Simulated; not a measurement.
Reactions of C$_{3}$H$_{5}$BCl$_{2}$, SMILES `C=CCB(Cl)Cl`.

Computed with an electronic-structure code on PBE0-D4/def2-TZVP structures; ΔE is electronic, products minus reactants. CCSD(T)/CBS adds triple-zeta CCSD(T) − MP2 to the extrapolated MP2 energy (def2 sets, frozen cores). This one scheme is used for every species. Functionals use def2-TZVPP. Triplets are unrestricted, without spin–orbit coupling. For Ge, Se outer-core shells are correlated without core-valence functions, which leaves a few kJ/mol of doubt a bond. Scalar relativity is left out up to krypton. One conformer a species, not always the lowest.

| reaction | CCSD(T)/CBS(def2) (kJ/mol) |
| --- | --- |
| `C=CCB(Cl)Cl` + `C[SeH]` → `C[Se]B(Cl)Cl` + `C=CC` | -68 |
| `C=CCB(Cl)Cl` → `B[C@]1(Cl)C[C@H]1Cl` | ? |
| `C=CCB(Cl)Cl` + `[F][GeH3]` → `Cl[B](Cl)[GeH3]` + `C=CCF` | 151 |
| `C=CCB(Cl)Cl` + `OCF` → `C=CCOCF` + `ClBCl` | 85 |
| `C=CCB(Cl)Cl` → `C=CB(Cl)Cl` + `[CH2]` (triplet) | 427 |
| `C=CCB(Cl)Cl` + `O[Si](F)(F)F` → `F[Si](F)(F)B(Cl)Cl` + `C=CCO` | ? |
| `C=CCB(Cl)Cl` + CH₄ → `CCB(Cl)Cl` + `C=C` | 19 |
| `C=CCB(Cl)Cl` + `N=C=O` → `O=C=NB(Cl)Cl` + `C=CC` | -86 |
| `C=CCB(Cl)Cl` + `O[SiH](O)[SiH3]` → `C=C[SiH2][SiH](O)O` + `CB(Cl)Cl` | ? |

Question: Fill in the missing values. (Best estimate.)

Answer: Computed: `C=CCB(Cl)Cl` → `B[C@]1(Cl)C[C@H]1Cl`: +331.4 kJ/mol; `C=CCB(Cl)Cl` + `O[Si](F)(F)F` → `F[Si](F)(F)B(Cl)Cl` + `C=CCO`: +236.8 kJ/mol; `C=CCB(Cl)Cl` + `O[SiH](O)[SiH3]` → `C=C[SiH2][SiH](O)O` + `CB(Cl)Cl`: -34.6 kJ/mol.

Largest T1 diagnostic: 0.018, for `N=C=O`.

Wall-clock times of runs on species here (3 to 14 atoms): PBE0-D4/def2-TZVPP single point (24 runs), 0.25 to 6 s each on 2 to 4 threads, plus one NVIDIA H100 GPU for one of the runs; PBE0-D4/def2-TZVP vibrational analysis (22 runs), 1.7 s to 4.9 min each on 2 to 4 threads, plus one NVIDIA H100 GPU for one of the runs. They ran on various AMD EPYC and Arm Neoverse processors (where recorded). Some hosts and some GPUs were shared with other jobs. The program was a development build.
